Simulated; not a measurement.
`CC[SeH]` + `OC(Cl)I` → `COC(Cl)I` + `C[SeH]` at 700 K and 1 bar (substitution at a C–C bond).

Gas-phase electronic energies from the program, PBE0-D4/def2-TZVP geometries. CBS: MP2 limit from def2 TZ/QZ plus the TZ coupled-cluster correction, frozen cores. def2 core potentials past Kr. For I, Se outer-core shells are correlated without core-valence functions, which leaves a few kJ/mol of doubt a bond. Scalar relativity is left out up to krypton. Each species was taken in one conformer, which may not be the lowest.

```tsv
species	CCSD(T)/CBS energy (Eh)	H − E (kJ/mol)	S (J/(mol·K))
`CC[SeH]`	-2480.41858	249.2	382.8
`OC(Cl)I`	-871.63413	137.5	391.9
`COC(Cl)I`	-910.87679	226.9	450.4
`C[SeH]`	-2441.15625	157.6	325.3
```

H − E and S are ideal-gas, rigid-rotor, harmonic terms from PBE0-D4/def2-TZVP, for one conformer and one mirror image of each species. 1 Eh = 2625.50 kJ/mol, R = 8.31446 J/(mol·K).

Problem. By hand: ΔE, ΔH, ΔS and ΔG.

Solution. ΔE = (-910.87679) + (-2441.15625) − (-2480.41858) − (-871.63413) = 0.01967 Eh = 51.6 kJ/mol. Δ(H − E) = 226.9 + 157.6 − 249.2 − 137.5 = -2.2, so ΔH = 49.4 kJ/mol. ΔS = 450.4 + 325.3 − 382.8 − 391.9 = 1.0 J/(mol·K). ΔG = 49.4 − 700 × (1.0)/1000 = 48.7 kJ/mol.

Problem. By hand: the equilibrium constant, and the temperature at which ΔG would vanish if ΔH and ΔS stayed fixed.

Solution. log₁₀ K = −ΔG/(RT ln 10) = -3.6. ΔG = 0 at ΔH/ΔS = 49400 K, far beyond where these terms or the molecules hold.

The number of gas molecules stays the same, so ΔS is small and ΔH decides. A doubt of 5 kJ/mol in ΔE shifts log₁₀ K by 0.4 here. Other conformers and mirror images would add mixing entropy, several J/(mol·K) or more a flexible species. These are equilibria of isolated gas molecules and say nothing of rates. Largest T1 diagnostic: 0.010 (customary marks: 0.02 for closed shells, 0.045 for open ones).

Wall-clock times of runs on species here (6 to 9 atoms): PBE0-D4/def2-TZVP relaxation (4 runs), 9.5 to 36 s each; PBE0-D4/def2-TZVP vibrational analysis (4 runs), 43 s to 2.7 min each. They ran on 2 to 4 threads of Arm Neoverse V1 (where recorded). Some hosts were shared, so the times are rough. The program was a development build.
